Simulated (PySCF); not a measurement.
## Mayer bond orders and bond lengths

Species: C6H8O3.
SMILES with atom numbers: `[CH2:1]=[CH:2][C@@H:3]1[O:4][CH2:5][C@@H:6]1[C:7](=[O:8])[OH:9]` (hydrogens: H10, H11 on C1; H12 on C2; H13 on C3; H14, H15 on C5; H16 on C6; H17 on O9)

Structure used (GFN2-xTB), in Å, numbered top down from 1:
```xyz
17
C6H8O3 angstrom
C      2.1849   -0.7322    0.6027
C      1.1592   -0.9109   -0.2066
C      0.3534    0.2103   -0.7834
O      0.8054    1.5204   -0.4415
C     -0.3893    1.8164    0.2804
C     -1.0159    0.4712   -0.0892
C     -1.3249   -0.4492    1.0596
O     -1.0373   -0.2603    2.2088
O     -1.9720   -1.5446    0.6430
H      2.7428   -1.5576    1.0087
H      2.5015    0.2606    0.8732
H      0.8196   -1.8954   -0.5006
H      0.2691    0.0922   -1.8717
H     -0.2028    1.9272    1.3526
H     -0.8928    2.7030   -0.1118
H     -1.8614    0.5006   -0.7745
H     -2.1468   -2.1396    1.3900
```

Bond orders from the PBE0/pcSseg-1 density (PySCF). Isolated species at its GFN2-xTB geometry (one conformer only).

Where do the orders between heavy atoms depart from those drawn in the SMILES?

The largest departure is 0.124, at C7–O9 (drawn single, 1.124). Drawn single, order above 1.12: C7–O9 (1.124).

Set the Mayer orders of the bonds between heavy atoms beside their lengths.

```json
{"bond": "C1–C2", "drawn as": "double", "length (Å)": "1.319", "Mayer order": "1.980"}
{"bond": "C2–C3", "drawn as": "single", "length (Å)": "1.496", "Mayer order": "1.014"}
{"bond": "C3–O4", "drawn as": "single", "length (Å)": "1.427", "Mayer order": "0.946"}
{"bond": "O4–C5", "drawn as": "single", "length (Å)": "1.427", "Mayer order": "0.922"}
{"bond": "C5–C6", "drawn as": "single", "length (Å)": "1.529", "Mayer order": "1.014"}
{"bond": "C6–C7", "drawn as": "single", "length (Å)": "1.504", "Mayer order": "0.905"}
{"bond": "C7–O8", "drawn as": "double", "length (Å)": "1.200", "Mayer order": "1.988"}
{"bond": "C7–O9", "drawn as": "single", "length (Å)": "1.339", "Mayer order": "1.124"}
{"bond": "C6–C3", "drawn as": "single", "length (Å)": "1.557", "Mayer order": "0.958"}
```

By pair of heavy elements: C–C: lowest C6–C7 (0.905, 1.504 Å), highest C1–C2 (1.980, 1.319 Å); in 2 of the 10 pairs the longer bond (by over 0.003 Å) has the higher order (by 0.02 or more). C–O: lowest O4–C5 (0.922, 1.427 Å), highest C7–O8 (1.988, 1.200 Å).

And the bonds to hydrogen?

C–H: 0.93 to 0.95 (7 bonds); H–O: 0.92 (1 bond).

Sum the orders of all bonds at each heavy atom with more than one neighbour and set the sums beside the valence in the SMILES.

C1 3.873 (drawn 4), C2 3.940 (drawn 4), C3 3.853 (drawn 4), O4 1.868 (drawn 2), C5 3.815 (drawn 4), C6 3.808 (drawn 4), C7 4.017 (drawn 4), O9 2.048 (drawn 2). Orders between atoms that aren't bonded are not in these sums.

For a closed shell the Mayer order of atoms A and B is Σ (PS)μν (PS)νμ over the basis functions μ on A and ν on B, with P the density and S the overlap matrix.

Timing: the PBE0/pcSseg-1 NMR shielding run behind this (17 atoms in its input) needed 93 s on one thread of Intel Xeon at 2.5 GHz, with a peak memory of 0.86 GiB. The host was shared with other jobs, which can slow a run.
